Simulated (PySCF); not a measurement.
PySCF job for C3H3N2, SMILES C1=C[N]N=C1 (connectivity only; charge and spin as stated), charge -1, multiplicity 1, PBE/def2-SVPD. The structure is a stationary point at r2SCAN-D4/def2-SVPD. The spin state was assumed, not searched. The isomer is the one that the SMILES or the coordinates give; other isomers of the formula were not compared.

```python
import numpy as np
from pyscf import gto, scf, dft, lo
from pyscf.data import radii
from pyscf.prop.polarizability import rks as pol

mol = gto.M(
    atom='''
    C     0.00000000    0.00000001   -1.17513686
    C     0.00000000    1.09691304   -0.29221359
    N     0.00000000    0.67833512    0.99127285
    N     0.00000000   -0.67833515    0.99127284
    C     0.00000000   -1.09691304   -0.29221362
    H     0.00000000    0.00000003   -2.26761302
    H     0.00000000    2.16660550   -0.52641113
    H     0.00000000   -2.16660548   -0.52641118
    ''',
    basis='def2-SVPD',
    charge=-1,
    spin=0,
    symmetry=True,
    max_memory=1600,
    verbose=4,
)
mf = dft.RKS(mol, xc='pbe').density_fit(auxbasis='def2-universal-jkfit')
mf.grids.level = 3
mf.conv_tol = 1e-10
mf.max_cycle = 100
mf.kernel()
mf.analyze()

# [left out here: the lines that compute and print the populations, bond orders and multipoles]
```

Program output:

```
[...]
MO #16 (B1 #2), energy= -0.00362823075186489 occ= 2
MO #17 (A2 #1), energy= -0.00179234153316194 occ= 2
MO #18 (B2 #6), energy= 0.0131813695366332 occ= 2
MO #19 (A1 #10), energy= 0.171589936453438 occ= 0
MO #20 (B2 #7), energy= 0.186753990426808 occ= 0
MO #21 (A1 #11), energy= 0.201201839386853 occ= 0
MO #22 (A2 #2), energy= 0.211195894042823 occ= 0
MO #23 (B1 #3), energy= 0.220115500092252 occ= 0
MO #24 (A1 #12), energy= 0.259147751948399 occ= 0
MO #25 (B2 #8), energy= 0.266949251435463 occ= 0
MO #26 (A1 #13), energy= 0.296689102261993 occ= 0
MO #27 (B1 #4), energy= 0.298948754072807 occ= 0
MO #28 (B2 #9), energy= 0.307969910676274 occ= 0
MO #29 (A2 #3), energy= 0.344011682722799 occ= 0
MO #30 (A1 #14), energy= 0.344313415305846 occ= 0
MO #31 (B2 #10), energy= 0.373716697580226 occ= 0
MO #32 (B1 #5), energy= 0.38817158769379 occ= 0
MO #33 (A1 #15), energy= 0.391442441352608 occ= 0
MO #34 (B2 #11), energy= 0.416651181153206 occ= 0
MO #35 (A1 #16), energy= 0.434447974918439 occ= 0
MO #36 (B2 #12), energy= 0.459073049165576 occ= 0
MO #37 (A1 #17), energy= 0.463881778703213 occ= 0
MO #38 (B1 #6), energy= 0.464031389095757 occ= 0
MO #39 (B2 #13), energy= 0.482324106749955 occ= 0
MO #40 (A2 #4), energy= 0.483987761942747 occ= 0
MO #41 (A1 #18), energy= 0.489099341812699 occ= 0
MO #42 (A1 #19), energy= 0.495483238923663 occ= 0
MO #43 (B1 #7), energy= 0.52326800409709 occ= 0
MO #44 (A2 #5), energy= 0.53346250963549 occ= 0
MO #45 (B2 #14), energy= 0.534237482017952 occ= 0
MO #46 (A1 #20), energy= 0.553547022587725 occ= 0
MO #47 (B2 #15), energy= 0.565373037704785 occ= 0
MO #48 (B1 #8), energy= 0.585953309257224 occ= 0
MO #49 (A1 #21), energy= 0.588192294508592 occ= 0
MO #50 (A1 #22), energy= 0.606098374924539 occ= 0
MO #51 (B2 #16), energy= 0.623677408707294 occ= 0
MO #52 (A1 #23), energy= 0.634782378525199 occ= 0
MO #53 (B2 #17), energy= 0.650939217301548 occ= 0
MO #54 (B2 #18), energy= 0.68225477454778 occ= 0
MO #55 (A2 #6), energy= 0.727395167468176 occ= 0
MO #56 (A1 #24), energy= 0.730675426139612 occ= 0
MO #57 (B1 #9), energy= 0.731150896979357 occ= 0
MO #58 (B2 #19), energy= 0.782118925791285 occ= 0
MO #59 (A2 #7), energy= 0.783216546978553 occ= 0
MO #60 (A1 #25), energy= 0.78424628555489 occ= 0
MO #61 (B1 #10), energy= 0.793449129127978 occ= 0
MO #62 (A1 #26), energy= 0.818086796690377 occ= 0
MO #63 (B2 #20), energy= 0.851656233701805 occ= 0
MO #64 (B1 #11), energy= 0.9064545440597 occ= 0
MO #65 (B2 #21), energy= 0.917705065568809 occ= 0
MO #66 (A2 #8), energy= 0.950469197218031 occ= 0
MO #67 (A1 #27), energy= 0.952993170364723 occ= 0
MO #68 (B2 #22), energy= 0.956505132033366 occ= 0
MO #69 (A1 #28), energy= 1.02680950827994 occ= 0
MO #70 (A2 #9), energy= 1.06189462330911 occ= 0
MO #71 (B2 #23), energy= 1.07858145660681 occ= 0
MO #72 (B1 #12), energy= 1.09471408753427 occ= 0
MO #73 (A1 #29), energy= 1.09778907092812 occ= 0
MO #74 (A1 #30), energy= 1.13567506124596 occ= 0
MO #75 (B2 #24), energy= 1.19186680342022 occ= 0
MO #76 (A1 #31), energy= 1.20403788231016 occ= 0
MO #77 (B2 #25), energy= 1.22341442898913 occ= 0
MO #78 (A1 #32), energy= 1.26058294882987 occ= 0
MO #79 (B2 #26), energy= 1.26265769766339 occ= 0
MO #80 (A1 #33), energy= 1.33456238530421 occ= 0
MO #81 (B1 #13), energy= 1.35625296923877 occ= 0
MO #82 (A1 #34), energy= 1.38452781588103 occ= 0
MO #83 (B2 #27), energy= 1.40957333336553 occ= 0
MO #84 (A1 #35), energy= 1.4650358342158 occ= 0
MO #85 (A2 #10), energy= 1.47619708210426 occ= 0
MO #86 (A1 #36), energy= 1.53493382457864 occ= 0
MO #87 (B1 #14), energy= 1.60585324009357 occ= 0
MO #88 (B2 #28), energy= 1.68273594513173 occ= 0
MO #89 (A2 #11), energy= 1.69164574956512 occ= 0
MO #90 (A1 #37), energy= 1.70727581183265 occ= 0
MO #91 (B1 #15), energy= 1.72515773546209 occ= 0
MO #92 (B2 #29), energy= 1.76365513370987 occ= 0
MO #93 (B2 #30), energy= 1.83954076180587 occ= 0
MO #94 (A2 #12), energy= 1.84330428438867 occ= 0
MO #95 (B2 #31), energy= 1.88822949876872 occ= 0
MO #96 (A1 #38), energy= 1.9426566240982 occ= 0
MO #97 (B1 #16), energy= 1.95795905860128 occ= 0
MO #98 (A1 #39), energy= 2.0419321594198 occ= 0
MO #99 (B1 #17), energy= 2.09819656908204 occ= 0
MO #100 (B2 #32), energy= 2.11187048549278 occ= 0
MO #101 (A1 #40), energy= 2.13208149144816 occ= 0
MO #102 (A2 #13), energy= 2.15299763528535 occ= 0
MO #103 (A1 #41), energy= 2.19872665031489 occ= 0
MO #104 (B2 #33), energy= 2.24831365479746 occ= 0
MO #105 (B1 #18), energy= 2.28436789124415 occ= 0
MO #106 (B2 #34), energy= 2.38921498282464 occ= 0
MO #107 (A1 #42), energy= 2.44948205215797 occ= 0
MO #108 (A2 #14), energy= 2.50312466740852 occ= 0
MO #109 (A1 #43), energy= 2.54054367188193 occ= 0
MO #110 (B2 #35), energy= 2.54238452753937 occ= 0
MO #111 (B1 #19), energy= 2.60004284881751 occ= 0
MO #112 (A1 #44), energy= 2.62456946709411 occ= 0
MO #113 (B1 #20), energy= 2.77398712072102 occ= 0
MO #114 (A2 #15), energy= 2.86787741405034 occ= 0
MO #115 (A1 #45), energy= 2.88454012611987 occ= 0
MO #116 (B2 #36), energy= 2.88867806730411 occ= 0
MO #117 (A1 #46), energy= 2.95488013014859 occ= 0
MO #118 (A2 #16), energy= 3.01818393398859 occ= 0
MO #119 (B2 #37), energy= 3.19764466181659 occ= 0
MO #120 (A1 #47), energy= 3.26952547694867 occ= 0
MO #121 (B2 #38), energy= 3.33903502152832 occ= 0
MO #122 (B2 #39), energy= 3.44860248668654 occ= 0
MO #123 (A1 #48), energy= 3.65193915642318 occ= 0
MO #124 (B2 #40), energy= 3.80891787175749 occ= 0
 ** Mulliken pop on meta-lowdin orthogonal AOs  **
 ** Mulliken pop  **
pop of  0 C 1s            1.99982
pop of  0 C 2s            0.98378
pop of  0 C 3s            0.00374
pop of  0 C 4s            0.00074
pop of  0 C 2px           1.17581
pop of  0 C 2py           1.04237
pop of  0 C 2pz           1.05560
pop of  0 C 3px           0.00248
pop of  0 C 3py           0.00436
pop of  0 C 3pz           0.00498
pop of  0 C 3dxy          0.00236
pop of  0 C 3dyz          0.00087
pop of  0 C 3dz^2         0.00058
pop of  0 C 3dxz          0.00080
pop of  0 C 3dx2-y2       0.00109
pop of  0 C 4dxy          0.00117
pop of  0 C 4dyz          0.00034
pop of  0 C 4dz^2         0.00120
pop of  0 C 4dxz          0.00229
pop of  0 C 4dx2-y2       0.00052
pop of  1 C 1s            1.99982
pop of  1 C 2s            0.97540
pop of  1 C 3s            0.00650
pop of  1 C 4s            0.00381
pop of  1 C 2px           1.13263
pop of  1 C 2py           1.04384
pop of  1 C 2pz           0.94318
pop of  1 C 3px           0.00194
pop of  1 C 3py           0.00607
pop of  1 C 3pz           0.00880
pop of  1 C 3dxy          0.00098
pop of  1 C 3dyz          0.00227
pop of  1 C 3dz^2         0.00214
pop of  1 C 3dxz          0.00471
pop of  1 C 3dx2-y2       0.00123
pop of  1 C 4dxy          0.00159
pop of  1 C 4dyz          0.00086
pop of  1 C 4dz^2         0.00208
pop of  1 C 4dxz          0.00190
pop of  1 C 4dx2-y2       0.00062
pop of  2 N 1s            1.99989
pop of  2 N 2s            1.45408
pop of  2 N 3s            0.02009
pop of  2 N 4s            0.00419
pop of  2 N 2px           1.24959
pop of  2 N 2py           1.11807
pop of  2 N 2pz           1.42536
pop of  2 N 3px           0.00187
pop of  2 N 3py           0.00880
pop of  2 N 3pz           0.00523
pop of  2 N 3dxy          0.00211
pop of  2 N 3dyz          0.00320
pop of  2 N 3dz^2         0.00331
pop of  2 N 3dxz          0.00151
pop of  2 N 3dx2-y2       0.00297
pop of  2 N 4dxy          0.00048
pop of  2 N 4dyz          0.00284
pop of  2 N 4dz^2         0.00036
pop of  2 N 4dxz          0.00027
pop of  2 N 4dx2-y2       0.00085
pop of  3 N 1s            1.99989
pop of  3 N 2s            1.45408
pop of  3 N 3s            0.02009
pop of  3 N 4s            0.00419
pop of  3 N 2px           1.24959
pop of  3 N 2py           1.11807
pop of  3 N 2pz           1.42536
pop of  3 N 3px           0.00187
pop of  3 N 3py           0.00880
pop of  3 N 3pz           0.00523
pop of  3 N 3dxy          0.00211
pop of  3 N 3dyz          0.00320
pop of  3 N 3dz^2         0.00331
pop of  3 N 3dxz          0.00151
pop of  3 N 3dx2-y2       0.00297
pop of  3 N 4dxy          0.00048
pop of  3 N 4dyz          0.00284
pop of  3 N 4dz^2         0.00036
pop of  3 N 4dxz          0.00027
pop of  3 N 4dx2-y2       0.00085
pop of  4 C 1s            1.99982
pop of  4 C 2s            0.97540
pop of  4 C 3s            0.00650
pop of  4 C 4s            0.00381
pop of  4 C 2px           1.13263
pop of  4 C 2py           1.04384
pop of  4 C 2pz           0.94318
pop of  4 C 3px           0.00194
pop of  4 C 3py           0.00607
pop of  4 C 3pz           0.00880
pop of  4 C 3dxy          0.00098
pop of  4 C 3dyz          0.00227
pop of  4 C 3dz^2         0.00214
pop of  4 C 3dxz          0.00471
pop of  4 C 3dx2-y2       0.00123
pop of  4 C 4dxy          0.00159
pop of  4 C 4dyz          0.00086
pop of  4 C 4dz^2         0.00208
pop of  4 C 4dxz          0.00190
pop of  4 C 4dx2-y2       0.00062
pop of  5 H 1s            0.92513
pop of  5 H 2s            0.00461
pop of  5 H 2px           0.00404
pop of  5 H 2py           0.00065
pop of  5 H 2pz           0.00079
pop of  5 H 3px           0.00229
pop of  5 H 3py           0.00070
pop of  5 H 3pz           0.00072
pop of  6 H 1s            0.92799
pop of  6 H 2s            0.00536
pop of  6 H 2px           0.00320
pop of  6 H 2py           0.00075
pop of  6 H 2pz           0.00106
pop of  6 H 3px           0.00161
pop of  6 H 3py           0.00057
pop of  6 H 3pz           0.00212
pop of  7 H 1s            0.92799
pop of  7 H 2s            0.00536
pop of  7 H 2px           0.00320
pop of  7 H 2py           0.00075
pop of  7 H 2pz           0.00106
pop of  7 H 3px           0.00161
pop of  7 H 3py           0.00057
pop of  7 H 3pz           0.00212
 [note: PySCF takes these on meta-Lowdin orbitals]
 ** Mulliken atomic charges  **
charge of    0C =     -0.28492
charge of    1C =     -0.14037
charge of    2N =     -0.30505
charge of    3N =     -0.30505
charge of    4C =     -0.14037
charge of    5H =      0.06106
charge of    6H =      0.05734
charge of    7H =      0.05734

WARN: System has nonzero charge -1; the dipole moment is origin-dependent.
Location of origin: [0. 0. 0.]

Dipole moment(X, Y, Z, Debye):  0.00000,  0.00000, -3.13020
Mulliken charges [-0.129   0.3972 -0.4821 -0.4821  0.3972 -0.1483 -0.2764 -0.2764] spin [0. 0. 0. 0. 0. 0. 0. 0.]
lowdin charges [-0.1007 -0.1418 -0.1945 -0.1945 -0.1418 -0.0765 -0.0751 -0.0751] spin [0. 0. 0. 0. 0. 0. 0. 0.]
meta_lowdin charges [-0.2849 -0.1404 -0.305  -0.305  -0.1404  0.0611  0.0573  0.0573] spin [0. 0. 0. 0. 0. 0. 0. 0.]
IAO charges [-0.3349 -0.1571 -0.3244 -0.3244 -0.1571  0.1014  0.0983  0.0983] spin [0. 0. 0. 0. 0. 0. 0. 0.]
bond order C1-C2: Mayer 1.369, Wiberg (Lowdin) 1.462
bond order C1-N3: Mayer 0.255, Wiberg (Lowdin) 0.394
bond order C2-N3: Mayer 1.170, Wiberg (Lowdin) 1.807
bond order C1-N4: Mayer 0.255, Wiberg (Lowdin) 0.394
bond order C2-N4: Mayer 0.054, Wiberg (Lowdin) 0.463
bond order N3-N4: Mayer 0.859, Wiberg (Lowdin) 2.038
bond order C1-C5: Mayer 1.369, Wiberg (Lowdin) 1.462
bond order C2-C5: Mayer 0.353, Wiberg (Lowdin) 0.416
bond order N3-C5: Mayer 0.054, Wiberg (Lowdin) 0.463
bond order N4-C5: Mayer 1.170, Wiberg (Lowdin) 1.807
bond order C1-H6: Mayer 1.454, Wiberg (Lowdin) 0.971
bond order C2-H6: Mayer 0.003, Wiberg (Lowdin) 0.200
bond order C5-H6: Mayer 0.003, Wiberg (Lowdin) 0.200
bond order C1-H7: Mayer -0.055, Wiberg (Lowdin) 0.203
bond order C2-H7: Mayer 1.101, Wiberg (Lowdin) 0.954
bond order N3-H7: Mayer 0.032, Wiberg (Lowdin) 0.209
bond order C1-H8: Mayer -0.055, Wiberg (Lowdin) 0.203
bond order N4-H8: Mayer 0.032, Wiberg (Lowdin) 0.209
bond order C5-H8: Mayer 1.101, Wiberg (Lowdin) 0.954
dipole / D [ 0.      0.     -3.1302] traceless quadrupole (Buckingham) / D A [[ 4.2     0.      0.    ]
 [ 0.      1.5374  0.    ]
 [ 0.      0.     -5.7374]]
ESP charges [-0.6437  0.3528 -0.5055 -0.5055  0.3528  0.1081 -0.0795 -0.0795]
Isotropic polarizability 58.5471313641
Polarizability anisotropy 28.2506206839
```

Self-consistency was reached.
